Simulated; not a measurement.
# Nudged elastic band run: H₉NO₃SiSn

input.yaml

```yaml
crystal:
  periodic: [false, false, false]
  atoms:
    - { symbol: Sn, position_ang: [-0.02244, 0.001448, 0.414181] }
    - { symbol: H, position_ang: [-0.31191, -0.338895, 2.091078] }
    - { symbol: O, position_ang: [1.829833, -0.308136, -0.343352] }
    - { symbol: H, position_ang: [1.763257, -1.093846, -0.921769] }
    - { symbol: O, position_ang: [-1.089817, 1.523608, -0.397075] }
    - { symbol: H, position_ang: [-1.612492, 1.149821, -1.134311] }
    - { symbol: O, position_ang: [-0.868648, -1.493416, -0.685818] }
    - { symbol: H, position_ang: [-1.515061, -1.978726, -0.13848] }
    - { symbol: "N", position_ang: [1.272014, 1.965493, 1.022596] }
    - { symbol: H, position_ang: [2.119519, 1.62378, 0.535978] }
    - { symbol: Si, position_ang: [0.673038, 3.543217, 0.357142] }
    - { symbol: H, position_ang: [0.725361, 3.505941, -1.133638] }
    - { symbol: H, position_ang: [-0.659739, 3.865376, 0.949366] }
    - { symbol: H, position_ang: [1.643466, 4.605673, 0.824593] }
    - { symbol: H, position_ang: [1.493821, 2.010961, 2.026709] }
basis:
  gaussian: { orbitals: def2-SVP }
hamiltonian:
  xc: pbe
neb:
  order_check: false
  images: 7
  f_tol: 0.03
  max_iterations: 60
  final_atoms:
    - { symbol: Sn, position_ang: [0.25951199, 0.36126509, -0.59494035] }
    - { symbol: H, position_ang: [0.48880332, 0.20320558, 3.42049218] }
    - { symbol: O, position_ang: [1.81989709, -0.74197281, -1.18290539] }
    - { symbol: H, position_ang: [1.50089206, -1.4957846, -1.71647414] }
    - { symbol: O, position_ang: [-0.80840975, 1.05840298, -2.13520996] }
    - { symbol: H, position_ang: [-1.74733601, 0.83610995, -1.9691204] }
    - { symbol: O, position_ang: [-1.08738259, -0.68847258, 0.45615743] }
    - { symbol: H, position_ang: [-0.80568734, -0.68600312, 1.39374784] }
    - { symbol: "N", position_ang: [1.15596683, 1.85094276, 0.47896497] }
    - { symbol: H, position_ang: [2.170522, 1.69556059, 0.53655854] }
    - { symbol: Si, position_ang: [0.60202874, 3.5230368, 0.47745659] }
    - { symbol: H, position_ang: [1.05195246, 4.34339469, -0.70575354] }
    - { symbol: H, position_ang: [-0.90033143, 3.48251719, 0.48619059] }
    - { symbol: H, position_ang: [1.10040899, 4.20565555, 1.72423511] }
    - { symbol: H, position_ang: [0.63936562, 0.63444092, 2.79780054] }
  initial_path:
    images:
      - { positions_ang: [[-0.02244, 0.001448, 0.414181], [-0.31191, -0.338895, 2.091078], [1.829833, -0.308136, -0.343352], [1.763257, -1.093846, -0.921769], [-1.089817, 1.523608, -0.397075], [-1.612492, 1.149821, -1.134311], [-0.868648, -1.493416, -0.685818], [-1.515061, -1.978726, -0.13848], [1.272014, 1.965493, 1.022596], [2.119519, 1.62378, 0.535978], [0.673038, 3.543217, 0.357142], [0.725361, 3.505941, -1.133638], [-0.659739, 3.865376, 0.949366], [1.643466, 4.605673, 0.824593], [1.493821, 2.010961, 2.026709]] }
      - { positions_ang: [[-0.01749694, 0.00097773, 0.31229006], [-0.24457738, -0.24852489, 2.09233583], [1.83680692, -0.23557902, -0.41014228], [1.86511626, -1.06362952, -0.86898727], [-1.04335854, 1.54190461, -0.46806954], [-1.67403858, 1.20458902, -1.08054135], [-0.88210005, -1.5205025, -0.67590593], [-1.48489693, -1.9981169, -0.07325738], [1.26708339, 1.94885786, 0.95860904], [2.11368709, 1.65793428, 0.75019398], [0.69350095, 3.55166577, 0.33479318], [0.5913298, 3.51395674, -1.11964166], [-0.55624309, 3.92063387, 1.0122881], [1.71297158, 4.56794632, 0.68823481], [1.26241753, 1.74018563, 2.01500041]] }
      - { positions_ang: [[-0.01255387, 0.00050746, 0.21039912], [-0.17724476, -0.15815478, 2.09359367], [1.84378084, -0.16302204, -0.47693257], [1.96697551, -1.03341305, -0.81620555], [-0.99690009, 1.56020123, -0.53906408], [-1.73558517, 1.25935704, -1.0267717], [-0.8955521, -1.54758899, -0.66599386], [-1.45473286, -2.0175078, -0.00803476], [1.26215277, 1.93222272, 0.89462209], [2.10785518, 1.69208856, 0.96440996], [0.7139639, 3.56011454, 0.31244437], [0.45729861, 3.52197247, -1.10564531], [-0.45274718, 3.97589173, 1.07521019], [1.78247716, 4.53021965, 0.55187662], [1.03101405, 1.46941026, 2.00329182]] }
      - { positions_ang: [[-0.00761081, 3.719e-05, 0.10850818], [-0.10991213, -0.06778468, 2.0948515], [1.85075477, -0.09046506, -0.54372285], [2.06883477, -1.00319657, -0.76342382], [-0.95044163, 1.57849784, -0.61005863], [-1.79713175, 1.31412505, -0.97300205], [-0.90900415, -1.57467549, -0.65608178], [-1.42456879, -2.0368987, 0.05718787], [1.25722216, 1.91558758, 0.83063513], [2.10202327, 1.72624285, 1.17862593], [0.73442685, 3.56856332, 0.29009555], [0.32326741, 3.52998821, -1.09164897], [-0.34925127, 4.0311496, 1.13813229], [1.85198274, 4.49249297, 0.41551842], [0.79961058, 1.19863489, 1.99158322]] }
      - { positions_ang: [[-0.00266775, -0.00043308, 0.00661724], [-0.04257951, 0.02258543, 2.09610933], [1.85772869, -0.01790808, -0.61051314], [2.17069403, -0.97298009, -0.7106421], [-0.90398318, 1.59679446, -0.68105317], [-1.85867834, 1.36889307, -0.9192324], [-0.9224562, -1.60176199, -0.64616971], [-1.39440472, -2.0562896, 0.12241049], [1.25229155, 1.89895244, 0.76664817], [2.09619135, 1.76039713, 1.39284191], [0.7548898, 3.57701209, 0.26774673], [0.18923621, 3.53800395, -1.07765263], [-0.24575536, 4.08640746, 1.20105439], [1.92148832, 4.45476629, 0.27916023], [0.56820711, 0.92785952, 1.97987463]] }
      - { positions_ang: [[0.06287719, 0.08999147, -0.14377216], [0.0902662, 0.06774047, 2.42720504], [1.84827079, -0.19892426, -0.7536112], [2.00324354, -1.10368122, -0.96210011], [-0.88008982, 1.46219659, -1.04459237], [-1.83084276, 1.23569729, -1.1817044], [-0.9636878, -1.37343964, -0.37058793], [-1.24722537, -1.71371798, 0.44024483], [1.22821037, 1.88695002, 0.69472737], [2.11477402, 1.74418799, 1.17877107], [0.71667454, 3.56351827, 0.3201742], [0.40491527, 3.73935164, -0.98467786], [-0.40939937, 3.9354349, 1.02233844], [1.71621849, 4.39248861, 0.64042895], [0.58599674, 0.85450487, 2.18435611]] }
      - { positions_ang: [[0.12842212, 0.18041601, -0.29416155], [0.22311191, 0.1128955, 2.75830076], [1.83881289, -0.37994044, -0.89670926], [1.83579305, -1.23438235, -1.21355812], [-0.85619646, 1.32759872, -1.40813157], [-1.80300718, 1.10250151, -1.4441764], [-1.0049194, -1.14511728, -0.09500614], [-1.10004603, -1.37114636, 0.75807916], [1.20412919, 1.8749476, 0.62280657], [2.13335668, 1.72797886, 0.96470023], [0.67845927, 3.55002444, 0.37260166], [0.62059434, 3.94069932, -0.89170308], [-0.57304339, 3.78446233, 0.84362249], [1.51094866, 4.33021092, 1.00169767], [0.60378637, 0.78115022, 2.38883758]] }
      - { positions_ang: [[0.19396705, 0.27084055, -0.44455095], [0.35595761, 0.15805054, 3.08939647], [1.82935499, -0.56095662, -1.03980733], [1.66834256, -1.36508347, -1.46501613], [-0.83230311, 1.19300085, -1.77167077], [-1.77517159, 0.96930573, -1.7066484], [-1.046151, -0.91679493, 0.18057564], [-0.95286668, -1.02857474, 1.0759135], [1.18004801, 1.86294518, 0.55088577], [2.15193934, 1.71176972, 0.75062939], [0.64024401, 3.53653062, 0.42502913], [0.8362734, 4.14204701, -0.79872831], [-0.73668741, 3.63348976, 0.66490654], [1.30567882, 4.26793324, 1.36296639], [0.621576, 0.70779557, 2.59331906]] }
      - { positions_ang: [[0.25951199, 0.36126509, -0.59494035], [0.48880332, 0.20320558, 3.42049218], [1.81989709, -0.74197281, -1.18290539], [1.50089206, -1.4957846, -1.71647414], [-0.80840975, 1.05840298, -2.13520996], [-1.74733601, 0.83610995, -1.9691204], [-1.08738259, -0.68847258, 0.45615743], [-0.80568734, -0.68600312, 1.39374784], [1.15596683, 1.85094276, 0.47896497], [2.170522, 1.69556059, 0.53655854], [0.60202874, 3.5230368, 0.47745659], [1.05195246, 4.34339469, -0.70575354], [-0.90033143, 3.48251719, 0.48619059], [1.10040899, 4.20565555, 1.72423511], [0.63936562, 0.63444092, 2.79780054]] }
```

Launched with:

```bash
$ dft run input.yaml --threads 4 --pin off --max-ram 5120MiB --backend cpu --events-out ev --progress --plain --runs-dir out
```

Output, in part (warnings, iteration lines, the closing report on the highest movable image, with atoms numbered from 0):

```
NEB end point (image 0): max|allowed force component| = 1.537e-2 eV/Å (the criterion of neb.relax_end_points is 1.000e-2)
NEB end point (image 8): max|allowed force component| = 1.540e-2 eV/Å (the criterion of neb.relax_end_points is 1.000e-2)
NEB iter   1: max|band force component| = 1.017e1 eV/Å  barrier→ = 4.5528 eV  barrier← = 3.7661 eV  Δτ_max = 0.2000 Å  (273 SCF iters)
NEB iter   2: max|band force component| = 2.494e0 eV/Å  barrier→ = 2.7113 eV  barrier← = 1.9246 eV  Δτ_max = 0.2000 Å  (249 SCF iters)
NEB iter   3: max|band force component| = 1.239e0 eV/Å  barrier→ = 2.0890 eV  barrier← = 1.3022 eV  Δτ_max = 0.2000 Å  (236 SCF iters)
NEB iter   4: max|band force component| = 9.896e-1 eV/Å  barrier→ = 1.8471 eV  barrier← = 1.0603 eV  Δτ_max = 0.2000 Å  (231 SCF iters)
NEB iter   5: max|band force component| = 7.876e-1 eV/Å  barrier→ = 1.9617 eV  barrier← = 1.1749 eV  Δτ_max = 0.1999 Å  (225 SCF iters)
NEB iter   6: max|band force component| = 6.862e-1 eV/Å  barrier→ = 1.5524 eV  barrier← = 0.7656 eV  Δτ_max = 0.1551 Å  (223 SCF iters)
NEB iter   7: max|band force component| = 6.560e-1 eV/Å  barrier→ = 1.3460 eV  barrier← = 0.5593 eV  Δτ_max = 0.1229 Å  (215 SCF iters)
NEB iter   8: max|band force component| = 5.317e-1 eV/Å  barrier→ = 1.3409 eV  barrier← = 0.5541 eV  CI = image 4  Δτ_max = 0.1952 Å  (216 SCF iters)
NEB iter   9: max|band force component| = 7.604e-1 eV/Å  barrier→ = 1.5765 eV  barrier← = 0.7897 eV  CI = image 4  Δτ_max = 0.0988 Å  (220 SCF iters)
NEB iter  10: max|band force component| = 1.007e0 eV/Å  barrier→ = 1.6002 eV  barrier← = 0.8134 eV  CI = image 4  Δτ_max = 0.1960 Å  (219 SCF iters)
NEB iter  11: max|band force component| = 1.297e0 eV/Å  barrier→ = 1.7323 eV  barrier← = 0.9455 eV  CI = image 4  Δτ_max = 0.2000 Å  (212 SCF iters)
NEB iter  12: max|band force component| = 1.970e0 eV/Å  barrier→ = 1.8279 eV  barrier← = 1.0411 eV  CI = image 4  Δτ_max = 0.0999 Å  (215 SCF iters)
NEB iter  13: max|band force component| = 3.724e-1 eV/Å  barrier→ = 1.8090 eV  barrier← = 1.0222 eV  CI = image 4  Δτ_max = 0.1684 Å  (212 SCF iters)
NEB iter  14: max|band force component| = 4.671e-1 eV/Å  barrier→ = 1.7738 eV  barrier← = 0.9871 eV  CI = image 4  Δτ_max = 0.0840 Å  (214 SCF iters)
NEB iter  15: max|band force component| = 1.417e-1 eV/Å  barrier→ = 1.7707 eV  barrier← = 0.9839 eV  CI = image 4  Δτ_max = 0.0633 Å  (216 SCF iters)
NEB iter  16: max|band force component| = 8.943e-2 eV/Å  barrier→ = 1.7679 eV  barrier← = 0.9811 eV  CI = image 4  Δτ_max = 0.0560 Å  (215 SCF iters)
NEB iter  17: max|band force component| = 5.323e-2 eV/Å  barrier→ = 1.7658 eV  barrier← = 0.9790 eV  CI = image 4  Δτ_max = 0.1110 Å  (216 SCF iters)
NEB iter  18: max|band force component| = 6.084e-2 eV/Å  barrier→ = 1.7631 eV  barrier← = 0.9763 eV  CI = image 4  Δτ_max = 0.0555 Å  (217 SCF iters)
NEB iter  19: max|band force component| = 1.433e-1 eV/Å  barrier→ = 1.7609 eV  barrier← = 0.9742 eV  CI = image 4  Δτ_max = 0.0278 Å  (213 SCF iters)
NEB iter  20: max|band force component| = 6.188e-2 eV/Å  barrier→ = 1.7598 eV  barrier← = 0.9730 eV  CI = image 4  Δτ_max = 0.0556 Å  (215 SCF iters)
NEB iter  21: max|band force component| = 6.827e-1 eV/Å  barrier→ = 1.7581 eV  barrier← = 0.9713 eV  CI = image 4  Δτ_max = 0.0278 Å  (214 SCF iters)
NEB iter  22: max|band force component| = 8.636e-2 eV/Å  barrier→ = 1.7574 eV  barrier← = 0.9706 eV  CI = image 4  Δτ_max = 0.0552 Å  (209 SCF iters)
NEB iter  23: max|band force component| = 8.487e-2 eV/Å  barrier→ = 1.7566 eV  barrier← = 0.9698 eV  CI = image 4  Δτ_max = 0.0553 Å  (217 SCF iters)
NEB iter  24: max|band force component| = 6.917e-2 eV/Å  barrier→ = 1.7563 eV  barrier← = 0.9695 eV  CI = image 4  Δτ_max = 0.0552 Å  (212 SCF iters)
NEB iter  25: max|band force component| = 5.832e-2 eV/Å  barrier→ = 1.7561 eV  barrier← = 0.9693 eV  CI = image 4  Δτ_max = 0.0551 Å  (208 SCF iters)
NEB iter  26: max|band force component| = 5.476e-2 eV/Å  barrier→ = 1.7559 eV  barrier← = 0.9691 eV  CI = image 4  Δτ_max = 0.0550 Å  (215 SCF iters)
NEB iter  27: max|band force component| = 3.285e-2 eV/Å  barrier→ = 1.7559 eV  barrier← = 0.9691 eV  CI = image 4  Δτ_max = 0.0537 Å  (213 SCF iters)
NEB iter  28: max|band force component| = 2.345e-2 eV/Å  barrier→ = 1.7559 eV  barrier← = 0.9691 eV  CI = image 4  Δτ_max = 0.0000 Å  (427 SCF iters)
Total energy: -21465.22433985 eV, -788.8324448380 hartree
Atom 0 at     0.185101     0.233932    -0.137933 Å, force    -0.011688     0.009597     0.001172 eV/Å
Atom 1 at     0.302055     0.202672     2.044332 Å, force     0.012652    -0.005526     0.000293 eV/Å
Atom 2 at     1.859690    -0.566552    -0.894996 Å, force     0.002421     0.000959     0.002041 eV/Å
Atom 3 at     1.656709    -1.460734    -1.235107 Å, force    -0.001127    -0.001162     0.000061 eV/Å
Atom 4 at    -0.865054     1.418803    -1.371295 Å, force    -0.000273    -0.001628    -0.001329 eV/Å
Atom 5 at    -1.704344     0.969396    -1.595779 Å, force    -0.000132     0.000416    -0.000657 eV/Å
Atom 6 at    -1.159392    -1.251419     0.098371 Å, force     0.000365    -0.004397    -0.002731 eV/Å
Atom 7 at    -1.106436    -1.541038     1.031899 Å, force     0.000577     0.001601     0.000668 eV/Å
Atom 8 at     1.218501     1.918925     0.795458 Å, force     0.014768    -0.008867    -0.001667 eV/Å
Atom 9 at     2.234177     1.804438     0.636038 Å, force     0.002026     0.004909    -0.000727 eV/Å
Atom 10 at     0.633719     3.600728     0.589004 Å, force    -0.001613    -0.003672    -0.000839 eV/Å
Atom 11 at     0.766524     4.103506    -0.818811 Å, force     0.000272    -0.000038     0.000114 eV/Å
Atom 12 at    -0.800748     3.619504     1.024609 Å, force    -0.000124     0.000014     0.000663 eV/Å
Atom 13 at     1.445072     4.486307     1.497617 Å, force     0.000332    -0.000757     0.000475 eV/Å
Atom 14 at     0.774628     1.043833     1.803794 Å, force    -0.018455     0.008553     0.002463 eV/Å
Dipole moment:     0.032644    -0.105764     0.189949 e Å
```

The run converged. Neighbouring images differ by up to 1.3 eV, so the band resolves the path poorly. A vibrational analysis at the climbing image gives one clearly imaginary mode, 1205i cm⁻¹: a first-order saddle point. The orbitals stay closed-shell, which can raise the energy where a bond breaks towards radicals; this wasn't checked here.

Final band (atoms are numbered from 1 in the order of the input):

```json
{"image": "0", "path coordinate (Å)": "0.00", "energy (eV)": "0.00", "Sn1–H2 (Å)": "1.74", "N9–H15 (Å)": "1.03", "H2–H15 (Å)": "2.96"}
{"image": "1", "path coordinate (Å)": "0.87", "energy (eV)": "0.01", "Sn1–H2 (Å)": "1.74", "N9–H15 (Å)": "1.03", "H2–H15 (Å)": "2.85"}
{"image": "2", "path coordinate (Å)": "1.74", "energy (eV)": "0.13", "Sn1–H2 (Å)": "1.75", "N9–H15 (Å)": "1.03", "H2–H15 (Å)": "2.41"}
{"image": "3", "path coordinate (Å)": "2.62", "energy (eV)": "0.50", "Sn1–H2 (Å)": "1.80", "N9–H15 (Å)": "1.04", "H2–H15 (Å)": "1.82"}
{"image": "4", "path coordinate (Å)": "3.49", "energy (eV)": "1.76", "Sn1–H2 (Å)": "2.19", "N9–H15 (Å)": "1.41", "H2–H15 (Å)": "0.99"}
{"image": "5", "path coordinate (Å)": "4.24", "energy (eV)": "1.15", "Sn1–H2 (Å)": "2.72", "N9–H15 (Å)": "1.99", "H2–H15 (Å)": "0.79"}
{"image": "6", "path coordinate (Å)": "5.00", "energy (eV)": "0.89", "Sn1–H2 (Å)": "3.32", "N9–H15 (Å)": "2.33", "H2–H15 (Å)": "0.77"}
{"image": "7", "path coordinate (Å)": "5.76", "energy (eV)": "0.80", "Sn1–H2 (Å)": "3.80", "N9–H15 (Å)": "2.57", "H2–H15 (Å)": "0.77"}
{"image": "8", "path coordinate (Å)": "6.51", "energy (eV)": "0.79", "Sn1–H2 (Å)": "4.03", "N9–H15 (Å)": "2.67", "H2–H15 (Å)": "0.77"}
```

Run time: 11 min on 4 threads of Arm Neoverse N1, with other jobs on the host, peak memory 0.22 GiB.
